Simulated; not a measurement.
Reactions of CH7FOSi2, SMILES `C[SiH2]O[SiH2]F`.

Computed with an electronic-structure code on PBE0-D4/def2-TZVP structures; ΔE is electronic, products minus reactants. CCSD(T)/CBS adds triple-zeta CCSD(T) − MP2 to the extrapolated MP2 energy (def2 sets, frozen cores). This one scheme is used for every species. Functionals use def2-TZVPP. Elements past krypton have def2 core potentials. For Te outer-core shells are correlated without core-valence functions, which leaves a few kJ/mol of doubt a bond. One conformer a species, not always the lowest.

```json
{"reaction": "`C[SiH2]O[SiH2]F` + `N[Si](F)(Cl)Cl` → `F[SiH2]N[Si](F)(Cl)Cl` + `C[SiH2]O`", "CCSD(T)/CBS(def2) (kJ/mol)": "?"}
{"reaction": "`C[SiH2]O[SiH2]F` + `[AlH2][SH]` → `F[SiH2][S][AlH2]` + `C[SiH2]O`", "CCSD(T)/CBS(def2) (kJ/mol)": "62"}
{"reaction": "`C[SiH2]O[SiH2]F` → `C[SiH2][SiH](O)F`", "CCSD(T)/CBS(def2) (kJ/mol)": "125"}
{"reaction": "`C[SiH2]O[SiH2]F` + `COCS` → `COCSC` + `F[SiH2]O[SiH3]`", "CCSD(T)/CBS(def2) (kJ/mol)": "?"}
{"reaction": "`C[SiH2]O[SiH2]F` + `[SiH3]N[SiH3]` → `F[SiH2]N([SiH3])[SiH3]` + `C[SiH2]O`", "CCSD(T)/CBS(def2) (kJ/mol)": "53"}
{"reaction": "`C[SiH2]O[SiH2]F` + H₂Te → `C[SiH2][TeH]` + `O[SiH2]F`", "CCSD(T)/CBS(def2) (kJ/mol)": "?"}
{"reaction": "`C[SiH2]O[SiH2]F` + `OCO` → `C[SiH2]OCO` + `O[SiH2]F`", "CCSD(T)/CBS(def2) (kJ/mol)": "22"}
{"reaction": "`C[SiH2]O[SiH2]F` + NH₃ → `C[SiH2]O[SiH2]N` + H–F", "CCSD(T)/CBS(def2) (kJ/mol)": "88"}
{"reaction": "`C[SiH2]O[SiH2]F` → `FC[SiH2]O[SiH3]`", "CCSD(T)/CBS(def2) (kJ/mol)": "277"}
{"reaction": "`C[SiH2]O[SiH2]F` + `[NH2][AlH2]` → `C[SiH2][NH][AlH2]` + `O[SiH2]F`", "CCSD(T)/CBS(def2) (kJ/mol)": "55"}
```

(1) Fill in the missing values. (Best estimate.)

Largest T1 diagnostic: 0.012, for `C[SiH2][SiH](O)F`.

Results:

(1) The program gave: `C[SiH2]O[SiH2]F` + `N[Si](F)(Cl)Cl` → `F[SiH2]N[Si](F)(Cl)Cl` + `C[SiH2]O`: +60.6 kJ/mol; `C[SiH2]O[SiH2]F` + `COCS` → `COCSC` + `F[SiH2]O[SiH3]`: +51.9 kJ/mol; `C[SiH2]O[SiH2]F` + H₂Te → `C[SiH2][TeH]` + `O[SiH2]F`: +46.7 kJ/mol.

Wall times of runs on species here (2 to 14 atoms): PBE0-D4/def2-TZVPP single point (23 runs), 0.15 to 13 s each on 2 to 4 threads; PBE0-D4/def2-TZVP vibrational analysis (17 runs), 1.2 s to 4.7 min each on 2 to 4 threads, plus one NVIDIA H100 GPU for one of the runs. They ran on various AMD EPYC and Arm Neoverse processors (where recorded). Some hosts and some GPUs were shared, and the program was a development build.
